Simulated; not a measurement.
Reactions of `COCCCF`.

Program: an electronic-structure code. Geometries: PBE0-D4/def2-TZVP. ΔE: electronic, gas phase. CCSD(T)/CBS is the MP2 limit (def2-TZVPP, def2-QZVPP) plus CCSD(T) − MP2 in def2-TZVPP, frozen cores. This one scheme is used for every species. Functionals use def2-TZVPP. Elements past krypton have def2 core potentials. For I, Se outer-core shells are correlated without core-valence functions, which leaves a few kJ/mol of doubt a bond. Scalar relativity is left out up to krypton. One conformer a species, not always the lowest.

```csv
reaction,ωB97M-V (kJ/mol),PBE-D4 (kJ/mol),CCSD(T)/CBS(def2) (kJ/mol)
`COCCCF` + CH₃SH → `CSCF` + `CCOC`,3,-5,5
`COCCCF` + CH₃OH → `COCCOC` + `CF`,47,44,50
`COCCCF` + HI → `COCI` + `CCF`,3,-14,-4
`COCCCF` + `[SiH3][SeH]` → `FC[Se][SiH3]` + `CCOC`,18,9,18
`COCCCF` + `O=CO` → `COCCOC=O` + `CF`,51,49,51
`COCCCF` + `OCF` → `FCCCOCF` + CH₃OH,3,4,3
`COCCCF` + `O[Si]([SiH3])(Cl)Cl` → `CO[Si]([SiH3])(Cl)Cl` + `OCCCF`,12,13,12
`COCCCF` + `[CH3][AlH2]` → `CO[CH2][AlH][CH3]` + `CCF`,-10,-17,-8
`COCCCF` + `CC(O)F` → `CC(F)OCCF` + `COC`,50,49,53
`COCCCF` + `O[SiH]` → `CO[SiH]` + `OCCCF`,11,9,12
```

Largest T1 diagnostic: 0.016, for `O=CO`.

Wall-clock times of runs on species here: PBE0-D4/def2-TZVP vibrational analysis (20 runs), 3.6 s to 5.2 min each. They ran on 2 to 8 threads of various AMD EPYC, Arm Neoverse and Intel Xeon processors (where recorded), plus one NVIDIA H100 GPU for one of the runs. Some shared hosts and GPUs; development build.
